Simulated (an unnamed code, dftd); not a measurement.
System: AlHCl2, charge 0, singlet. AlHCl2 (SMILES [AlH]([Cl])[Cl]).
B3LYP-D3(BJ)/def2-TZVP minimum from the unnamed code:
```xyz
4

Al    -0.4687    -0.5272     0.1773
H     -1.4719    -1.6557     0.5570
Cl     1.4529    -0.4793     0.9988
Cl    -1.0079     0.9798    -1.1671
```
Charge 0, spin multiplicity 1.

Quantity: enthalpy of formation at 298 K (by atomisation, with harmonic B3LYP-D3(BJ) thermal terms and the atoms' measured values of the G2/97 table; no spin-orbit terms), in kJ/mol. Open shells are spin-unrestricted; no spin-orbit coupling. Cores are frozen in correlated methods. Rows without X2C or -DK are non-relativistic. CBS(X,Y): correlation extrapolated as X^-3, Hartree-Fock from the larger set (Q,5: extrapolated as (X+1)exp(-9√X)). A bracket is a step between two methods taken in the basis named. The functionals are non-relativistic, so their misses hold any scalar relativity. 'core' is core correlation in cc-pwCVTZ (1s frozen past Ne), 'X2C' scalar relativity in cc-pVTZ-DK, both at CCSD(T). For partners of very few electrons the exact lower level stands in for a higher one.

| level | program | enthalpy of formation at 298 K (kJ/mol) | difference against the last row |
|---|---|---|---|
| B3LYP-D3(BJ)/def2-TZVPD | unnamed code + dftd3 | -341.3 | 32.1 |
| B3LYP/def2-TZVPD | unnamed code | -325.1 | 48.3 |
| PBE0-D3(BJ)/def2-TZVPD | unnamed code + dftd3 | -351.9 | 21.5 |
| CAM-B3LYP-D3(BJ)/def2-TZVPD | unnamed code + dftd3 | -346.6 | 26.8 |
| CAM-B3LYP-D4/def2-TZVPD | unnamed code + dftd4 | -346.3 | 27.1 |
| MP2/cc-pV(Q+d)Z | unnamed code | -398.2 | -24.8 |
| CCSD(T)/CBS(cc-pV(T+d)Z,cc-pV(Q+d)Z) + core + X2C | unnamed code | -374.1 | -0.7 |
| CCSDT(Q)/cc-pV(D+d)Z | unnamed code | -260.1 | 113.3 |
| CCSDT(Q)/cc-pV(T+d)Z | unnamed code | -329.6 | 43.8 |
| CCSD(T)/CBS(cc-pV(Q+d)Z,cc-pV(5+d)Z) + [CCSDT(Q) - CCSD(T)]/cc-pV(D+d)Z + core + X2C | unnamed code | -374.6 | -1.2 |
| CCSD(T)/CBS(cc-pV(Q+d)Z,cc-pV(5+d)Z) + [CCSDT(Q) - CCSD(T)]/cc-pV(T+d)Z + core + X2C | unnamed code | -373.4 | 0.0 |
